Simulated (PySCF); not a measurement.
The vertical singlet excitations below were computed for one of the candidates. Method used: TDDFT CAM-B3LYP/def2-SVPD, vertical, gas phase, core orbitals frozen in the response (PySCF). Geometries: GFN2-xTB, one conformer each.

| state | E (eV) | λ (nm) | f |
| --- | --- | --- | --- |
| S1 | 5.79 | 214.0 | 0.0013 |
| S2 | 6.44 | 192.6 | 0.024 |
| S3 | 6.71 | 184.7 | 0.020 |
| S4 | 6.91 | 179.4 | 0.044 |
| S5 | 7.17 | 172.9 | 0.025 |
| S6 | 7.34 | 168.9 | 0.016 |
| S7 | 7.53 | 164.6 | 0.067 |
| S8 | 7.67 | 161.7 | 0.024 |

Triplets computed (Tamm–Dancoff): 5.31, 5.41, 5.78 eV.

Question: Which structure fits? All have the formula CH7NO2Si2.
A. `N[SiH2]C(=O)O[SiH3]`
B. `O=CN[SiH2][SiH2]O`
C. `N[Si@@H]1OC[SiH2]O1`
D. `NC(=O)[SiH2]O[SiH3]`

Answer: B. Its S1 lies at 5.79 eV; the nearest of the others has S1 at 4.99 eV. S1 is HOMO-1→LUMO+2 (45%), HOMO-1→LUMO+1 (36%). Löwdin shares by element: HOMO silicon 38%, nitrogen 18%, oxygen 13% or more (atoms not listed hold the other 31%); LUMO silicon 41%, hydrogen 11% or more, carbon 9% (atoms not listed hold the other 39%). At the same level the other candidates give, for their lowest levels:
- `NC(=O)[SiH2]O[SiH3]`: 4.83 eV (f 0.002); 6.20 eV (f 0.002); 6.91 eV (f 0.010); 7.13 eV (f 0.028); 7.14 eV (f 0.124); T1 4.21 eV; HOMO -8.47, LUMO 0.42 eV
- `N[Si@@H]1OC[SiH2]O1`: 6.90 eV (f 0.024); 7.05 eV (f 0.037); 7.33 eV (f 0.004); 7.66 eV (f 0.000); 7.67 eV (f 0.004); T1 6.50 eV; HOMO -9.21, LUMO 0.87 eV
- `N[SiH2]C(=O)O[SiH3]`: 4.99 eV (f 0.003); 5.98 eV (f 0.007); 7.10 eV (f 0.012); 7.28 eV (f 0.009); 7.38 eV (f 0.018); T1 4.34 eV; HOMO -9.10, LUMO 0.16 eV

Shape of the structure used: `[O:1]=[CH:2][NH:3][SiH2:4][SiH2:5][OH:6]`: O1–C2–N3–Si4 2°, C2–N3–Si4–Si5 -50°, N3–Si4–Si5–O6 69°, H–O6–Si5–Si4 -35°.

Without π bonds the low states are Rydberg-like; a valence basis with one diffuse set may place them up to an eV too high.

Time and hardware: 4 timed runs behind this (TDDFT CAM-B3LYP/def2-SVPD; inputs of 13 atoms) took 54 to 67 s of wall time each, on one thread of Arm Neoverse N1. The hosts were shared with other jobs, which can slow a run.
